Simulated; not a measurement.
The numbers below are computed, except where a source is named.
V+, configuration [Ne] 3s2 3p5.75 3d4 4d0.25 (fractional occupations, a model configuration).

Level of theory: non-relativistic Kohn-Sham, PBE, spin-polarised, spherical densities, point nucleus; open shells are filled with parallel spins first (a radial shooting solver on a logarithmic mesh with Libxc functionals).

Energy parts (Ry):
total: -1886.09602
kinetic: 1884.48495
electron-nucleus: -4463.76042
Hartree: 783.03179
exchange-correlation: -89.85234

Orbitals (lengths in bohr, moments of r in powers of bohr; r(max) is where P^2 peaks; r(90%) holds 90 % of the orbital's charge):
| orbital | occ. | eigenvalue (Ry) | r(90%) | r(max) |
|---|---|---|---|---|
| 1s up | 1 | -391.8193 | 0.119 | 0.04410 |
| 1s down | 1 | -391.8143 | 0.119 | 0.04410 |
| 2s up | 1 | -44.07537 | 0.483 | 0.2581 |
| 2s down | 1 | -43.98014 | 0.482 | 0.2579 |
| 2p up | 3 | -37.22899 | 0.452 | 0.2091 |
| 2p down | 3 | -37.15316 | 0.451 | 0.2089 |
| 3s up | 1 | -5.54395 | 1.44 | 0.8280 |
| 3s down | 1 | -5.25285 | 1.45 | 0.8282 |
| 3p up | 3 | -3.69731 | 1.59 | 0.8508 |
| 3p down | 2.75 | -3.40977 | 1.60 | 0.8511 |
| 3d up | 4 | -0.88287 | 2.51 | 0.9058 |
| 3d down | 0 | -0.62292 | 2.69 | 0.9149 |
| 4s up | 0 | -0.79694 | 4.61 | 2.629 |
| 4p up | 0 | -0.51055 | 5.91 | 3.266 |
| 4d up | 0.25 | -0.22066 | 10.6 | 6.249 |

The highest occupied level is 4d up at -3.002 eV. The configuration is held as typed, so some empty levels lie below it. The spin density at the nucleus is -0.7920 e/bohr^3 (1s -0.0792, 2s -0.9653, 3s 0.2525), a Fermi contact field of -41.5 T. The electron density at the nucleus is 8181 e/bohr^3. Summed over all electrons, <r^2> = 35.40 bohr^2, which gives a Langevin (diamagnetic) susceptibility term of -28 x 10^-6 cm^3/mol. Virial ratio -V/T = 2.00085. The density falls to 0.001 e/bohr^3 at r = 3.53 bohr. Spin moment in Bohr magnetons: 4.5.

Run time: the calculation behind this took 0.18 s of wall time on one thread (processor not recorded).
